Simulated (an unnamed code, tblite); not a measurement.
Species of one formula, C6H10CoO6 (quartet), each relaxed with PBE-D4/def2-SVP in the unnamed code.

The xTB rows come from tblite. Correlated methods freeze 17 core orbitals; core or outer-core shells of Co are correlated, in sets that lack core-valence functions. Single mean-field runs in def2-TZVP are fitted with def2-universal-jkfit.

Other spin states weren't relaxed.

A: trans-Co(H2O)2(malonaldehydate)2 (C₆H₁₀CoO₆)

```csv
atom,x (Å),y (Å),z (Å)
C1,-1.101,0.818,-2.592
C2,-2.104,1.606,-1.989
C3,-2.131,1.918,-0.613
C4,1.100,-0.818,2.591
C5,2.102,-1.609,1.989
C6,2.129,-1.920,0.614
Co7,0.002,0.002,-0.001
O8,1.538,1.576,-0.068
O9,-1.536,-1.574,0.068
O10,-0.123,0.244,-2.010
O11,-1.316,1.517,0.280
O12,0.125,-0.241,2.008
O13,1.316,-1.516,-0.281
H14,0.935,2.307,0.181
H15,1.575,1.636,-1.045
H16,-1.571,-1.630,1.045
H17,-0.930,-2.304,-0.179
H18,-1.154,0.696,-3.703
H19,-2.880,2.042,-2.635
H20,-2.942,2.608,-0.268
H21,1.153,-0.697,3.703
H22,2.875,-2.048,2.636
H23,2.939,-2.613,0.269
```

B: C₆H₁₀CoO₆ (relaxed from a model of cis-Co(H2O)2(malonaldehydate)2, whose bonding it doesn't keep)

```xyz
23

C    -2.0476    0.3059    1.5611
C    -2.5273    1.5163    1.0528
C    -1.7592    2.3730    0.2161
C     1.4953   -2.2475   -1.1357
C     0.8814   -2.0955   -2.3912
C     0.0593   -1.0061   -2.7619
Co    0.3236    0.2358   -0.1982
O     1.6794   -0.4260    2.3738
O     1.8930    1.4039    0.5085
O    -0.9315   -0.2697    1.2836
O    -0.6105    2.1460   -0.2482
O     1.4060   -1.4440   -0.1421
O    -0.2721    0.0051   -2.0603
H     1.8640   -1.1059    1.6804
H     0.6954   -0.4745    2.4158
H     1.9729    0.8816    1.3779
H     1.4738    2.2591    0.7298
H    -2.6896   -0.2272    2.3036
H    -3.5165    1.8628    1.3842
H    -2.2181    3.3673   -0.0276
H     2.1267   -3.1543   -0.9794
H     1.0565   -2.8782   -3.1433
H    -0.3550   -1.0278   -3.7998
```

Q: Estimate their order by electronic energy at RPA@PBE/def2-TZVP, counted from the lowest.

A: B (0.0) < A (8.3), in kJ/mol.

Q: Do the other levels pick the same lowest one?

A: All that were run do. Energies above each level's lowest (kJ/mol):

```json
{"level": "GFN1-xTB", "A": "13.9", "B": "0.0"}
{"level": "GFN2-xTB", "A": "2.8", "B": "0.0"}
{"level": "HF/def2-TZVP", "A": "1.3", "B": "0.0"}
{"level": "PBE-D4/def2-SVP", "A": "25.8", "B": "0.0"}
{"level": "PBE-D4/def2-TZVP", "A": "16.8", "B": "0.0"}
{"level": "r2SCAN-D4/def2-TZVP", "A": "8.6", "B": "0.0"}
{"level": "PBE0-D4/def2-SVP", "A": "21.1", "B": "0.0"}
{"level": "PBE0-D4/def2-TZVP", "A": "14.0", "B": "0.0"}
{"level": "r2SCAN0-D4/def2-TZVP", "A": "8.7", "B": "0.0"}
{"level": "RPA@PBE/def2-TZVP", "A": "8.3", "B": "0.0"}
{"level": "MP2/def2-TZVP", "A": "10.4", "B": "0.0"}
```
Point groups (tolerance 0.1 Å): A not assigned, B not assigned.

Timing: 20 timed runs behind this (inputs of 23 atoms), on 1 to 2 threads of AMD EPYC 7R13, plus one NVIDIA H100 GPU for 16 of the runs. Among them: PBE-D4/def2-SVP single point in the unnamed code (2 runs), 3.5 to 4.1 s each on one NVIDIA H100 GPU, with 2 threads; MP2/def2-TZVP single point in the unnamed code (2 runs), 6 to 7 s each on one NVIDIA H100 GPU, with 2 threads; PBE0-D4/def2-TZVP single point in the unnamed code (2 runs), 6 to 13 s each on one NVIDIA H100 GPU, with 2 threads; PBE-D4/def2-TZVP single point in the unnamed code (2 runs), 7.5 to 14 s each on one NVIDIA H100 GPU, with 2 threads; r2SCAN-D4/def2-TZVP single point in the unnamed code (2 runs), 11 to 18 s each on one NVIDIA H100 GPU, with 2 threads. The times give a sense of scale, and aren't a controlled comparison. The hosts and some GPUs were shared, and the unnamed code was a development build.
